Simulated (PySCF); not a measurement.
**How methods differ on the ionisation energy of Bk⁶¹⁺**

Bk⁶¹⁺ [Kr] → Bk⁶²⁺ [Ar] 3d10 4s2 4p5 [4p1/2^2 4p3/2^3, M_J = 3/2], as a difference of total energies. Calculation: PySCF 2.14, in an uncontracted even-tempered set (16 s from 11 bohr⁻², ratio 2.8; 14 p from 14 bohr⁻², ratio 2.8; 9 d from 25 bohr⁻², ratio 2.8; 4 f from 63 bohr⁻², ratio 3); the two-component X2C-1e Hamiltonian. Correlated levels: [Ne] frozen; the 76 highest virtual spinors dropped. "Screened" scales the spin-orbit matrix elements by Boettger's factors to mimic the two-electron term; Breit and QED terms are absent.

```tsv
method	ionisation energy (eV)
GHF (screened spin-orbit)	4192.3
GMP2 (screened spin-orbit)	4193.7
```

Breit and QED terms and the two-electron picture change are absent.

For comparison: 4202 ± 12 eV (theoretical estimate listed by NIST; NIST Atomic Spectra Database, ionization energies).
